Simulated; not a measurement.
Species: Fm5+. Configuration: [Rn] 5f9. Calculated with a radial shooting solver on a logarithmic mesh with Libxc functionals: scalar-relativistic Kohn-Sham, BLYP, spin-polarised, spherical densities, finite nucleus; open shells are filled with parallel spins first (spin-orbit coupling, left out, can overturn this in heavy ions); Fermi nuclear charge, rms radius 5.89 fm (estimated from 0.836 A^(1/3) + 0.57 fm).

Local quantities along the radius. ELF = 1/(1 + alpha^2) is the electron localisation function; alpha = (tau - tau_W)/tau_unif compares the Pauli kinetic energy density with that of the uniform gas (summed over spins); s = |grad rho|/(2 (3 pi^2)^(1/3) rho^(4/3)) is the reduced gradient. tau is taken from the large components.

r (bohr),ELF,alpha,s
0.0006719,1.000,0.01607,1.153
0.0008962,1.000,0.01855,0.9980
0.001205,1.000,0.02220,0.8758
0.001607,0.999,0.02750,0.7882
0.002143,0.999,0.03578,0.7283
0.002859,0.998,0.04956,0.6936
0.003844,0.994,0.07523,0.6830
0.005126,0.985,0.1246,0.6963
0.006837,0.949,0.2308,0.7289
0.00912,0.819,0.4707,0.7611
0.01216,0.527,0.9478,0.7276
0.01635,0.338,1.400,0.5323
0.02181,0.443,1.122,0.3188
0.02909,0.681,0.6840,0.2958
0.0388,0.739,0.5938,0.3991
0.05217,0.515,0.9709,0.4748
0.06958,0.355,1.347,0.2967
0.0928,0.607,0.8046,0.2100
0.1238,0.673,0.6978,0.3748
0.1651,0.347,1.372,0.3859
0.2219,0.530,0.9416,0.1562
0.296,0.707,0.6440,0.3535
0.3948,0.385,1.265,0.5394
0.5266,0.443,1.121,0.2602
0.708,0.626,0.7724,0.3840
0.9443,0.458,1.088,0.5006
1.259,0.519,0.9631,0.5646
1.68,0.555,0.8948,0.9641
2.24,0.270,1.645,2.125
3.012,0.021,6.786,6.290
4.018,0.000,68.75,27.41

On this mesh the ELF has minima near r = 0.016, 0.070, 0.17, 0.46, 1.1 bohr, which separate the shells, and maxima near 0.034 (0.74), 0.11 (0.70), 0.30 (0.71), 0.71 (0.63), 1.5 (0.57).

Time and hardware: the calculation behind this needed 0.43 s of wall time on one thread (processor not recorded).
